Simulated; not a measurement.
Md II, 100 electrons, occupied as [Xe] 4f14 5d10 5f13 6s1.5 6p6 7s1 6d0.5 (fractional occupations, a model configuration). All-electron calculation, Dirac Kohn-Sham, XLYP, spin-unpolarised, spherical densities, finite nucleus; open shells fill j = l - 1/2 first; Fermi nuclear charge, rms radius 5.89 fm (estimated from 0.836 A^(1/3) + 0.57 fm). Program: a radial shooting solver on a logarithmic mesh with Libxc functionals.

Normalised radial functions P(r) = r R(r) (large component), r in bohr:

r            5f5/2
0.0005824   0.0000
0.0009338   0.0000
0.001509    0.0000
0.002419    0.0000
0.00391     0.0000
0.006268    0.0001
0.01013     0.0003
0.01637     0.0016
0.02625     0.0077
0.04241     0.0335
0.068       0.1190
0.1099      0.3234
0.1762      0.5477
0.2847      0.3559
0.4565     -0.4498
0.7377     -1.0455
1.183      -0.8265
1.911      -0.3677
3.064      -0.1044
4.952      -0.0154
7.939      -0.0008

5f5/2: eigenvalue -15.174 eV, 1 radial node at r = 0.360 bohr, <r> = 1.05 bohr, 90 % of the charge inside 1.69 bohr.

Time and hardware: the run behind this needed 0.25 s on one thread (processor not recorded).
